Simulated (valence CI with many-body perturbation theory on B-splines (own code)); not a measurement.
Fm XCV: one-electron terms

Level of theory: configuration interaction combined with many-body perturbation theory (CI+MBPT): four valence electrons over a frozen Dirac-Fock core [He], radial functions for each j: 11 s, 11 p, 10 d, 8 f, 5 g, 2 h, with the one-electron correlation potential Σ1 (screened to all orders), the two-electron term Σ2, the three-electron term Σ3, Breit, model QED; selected single and double excitations, second order for the rest, scaled by the run's own slope (own B-spline code, finite nucleus).

No measured spectrum was set against this ion. As an estimate, large intervals hold to a few tenths of a per cent, small ones and those within an open d or f shell to about a per cent. Among the levels kept, up to 1000 cm⁻¹ of a level comes from second order outside the variational space, and about a tenth of that is noise between levels of different J, which matters for small intervals.

These are the spectroscopic orbitals of the CI (the correlating ones are not listed), shaped by the core and the other valence electrons. h is the expectation value of the core's Dirac-Fock operator, without the valence repulsion; Σ1 is computed up to l = 3 at one energy for each symmetry, that of its lowest orbital but kept below the first core excitation, so for empty shells it is not the orbital's own correlation shift; Breit and QED include the response of the core, and the two lowest orbitals of each symmetry also the frequency dependence of Breit exchange, which makes a step in that column.

| Orbital | h (hartree) | Σ1 (cm⁻¹) | Breit (cm⁻¹) | QED (cm⁻¹) | ⟨r⟩ (bohr) |
| --- | --- | --- | --- | --- | --- |
| 2s1/2 | -1491.7 | -2124 | 376750 | 531348 | 0.04817 |
| 3s1/2 | -632.14 | -573 | 100945 | 150323 | 0.1164 |
| 4s1/2 | -343.63 | -228 | 38709 | 60393 | 0.2166 |
| 5s1/2 | -214.82 | -112 | 18986 | 29899 | 0.3483 |
| 6s1/2 | -146.7 | -63.3 | 10668 | 16883 | 0.5116 |
| 7s1/2 | -106.44 | -39.1 | 6578 | 10440 | 0.7063 |
| 2p1/2 | -1479.9 | -7573 | 776984 | 90114 | 0.03829 |
| 3p1/2 | -628.97 | -1844 | 195798 | 19279 | 0.1071 |
| 4p1/2 | -342.38 | -716 | 72835 | 7383 | 0.2077 |
| 5p1/2 | -214.21 | -350 | 35445 | 3593 | 0.3398 |
| 6p1/2 | -146.35 | -196 | 19842 | 2013 | 0.5036 |
| 7p1/2 | -106.22 | -121 | 12208 | 1239 | 0.6988 |
| 2p3/2 | -1243.9 | -2495 | 172092 | 95575 | 0.04890 |
| 3p3/2 | -558.59 | -631 | 51113 | 25521 | 0.1226 |
| 4p3/2 | -313.16 | -251 | 30320 | 10346 | 0.2285 |
| 5p3/2 | -199.48 | -125 | 15323 | 5183 | 0.3660 |
| 6p3/2 | -137.94 | -71.1 | 8781 | 2957 | 0.5351 |
| 7p3/2 | -100.98 | -44.3 | 5493 | 1845 | 0.7354 |
| 3d3/2 | -557.66 | -266 | 6072 | 1216 | 0.1026 |
| 4d3/2 | -312.77 | -121 | 3398 | 1059 | 0.2087 |
| 5d3/2 | -199.28 | -63.2 | 1547 | 650 | 0.3466 |
| 6d3/2 | -137.82 | -37.0 | 937 | 406 | 0.5160 |
| 7d3/2 | -100.91 | -23.4 | 605 | 267 | 0.7168 |
| 3d5/2 | -541.04 | -187 | 1778 | 7584 | 0.1073 |
| 4d5/2 | -305.68 | -83.5 | 1009 | 3663 | 0.2146 |
| 5d5/2 | -195.65 | -43.7 | 477 | 1969 | 0.3537 |
| 6d5/2 | -135.72 | -25.5 | 291 | 1166 | 0.5244 |
| 7d5/2 | -99.584 | -16.1 | 189 | 743 | 0.7265 |
| 4f5/2 | -305.6 | -18.1 | 33.6 | -778 | 0.1837 |
| 5f5/2 | -195.61 | -10.5 | 28.1 | -361 | 0.3229 |
| 6f5/2 | -135.7 | -6.5 | 15.3 | -196 | 0.4939 |
| 7f5/2 | -99.571 | -4.2 | 10.8 | -119 | 0.6962 |
| 4f7/2 | -302.28 | -15.8 | 10.4 | 795 | 0.1868 |
| 5f7/2 | -193.9 | -9.0 | 8.7 | 444 | 0.3265 |
| 6f7/2 | -134.71 | -5.5 | 4.5 | 269 | 0.4980 |
| 7f7/2 | -98.947 | -3.6 | 3.2 | 174 | 0.7009 |
| 5g7/2 | -193.89 |  | 0.1 | -267 | 0.2846 |
| 6g7/2 | -134.7 |  | 0.1 | -154 | 0.4561 |
| 7g7/2 | -98.943 |  | 0.1 | -96.9 | 0.6592 |
| 5g9/2 | -192.89 |  | 0.0 | 213 | 0.2869 |
| 6g9/2 | -134.12 |  | 0.0 | 125 | 0.4587 |
| 7g9/2 | -98.577 |  | 0.0 | 79.7 | 0.6621 |
| 6h9/2 | -134.12 |  |  |  | 0.4061 |
| 6h11/2 | -133.74 |  |  |  | 0.4080 |

Among the shells of the start configuration 2s2 2p2, Σ1 is largest in size for 2p1/2, where it is 0.0023 % of h.

Lowest root of each symmetry, sizes in configuration state functions:

```
J  Parity  Roots  Reference  Variational  Second order  Change by selected CI (cm⁻¹)  Change by second order (cm⁻¹)
0    even     15         58        25648         31320                        -52711                              0
1    even     25        134        31998        139720                        -37352                           -139
2    even     27        159        31999        250659                        -38225                           -285
3    even     15        128        31999        256112                        -31452                           -298
4    even      6         83        32000        143091                        -38519                            -64
5    even      2         44        22257         73849                        -22552                            -18
0     odd     11         52        21805         22822                        -37715                             -1
1     odd     26        133        31998        139899                        -50442                           -134
2     odd     25        152        31999        250484                        -43133                           -256
3     odd     14        125        31998        256148                        -31317                           -400
4     odd      5         84        31998        143606                        -23053                            -98
5     odd      1         47         9672         50554                        -38659                             -5
```

Cost: the calculation behind this took 94 s (wall time) on one thread of AMD EPYC 7R43 (Zen 3). The host was shared, so the time is rough.
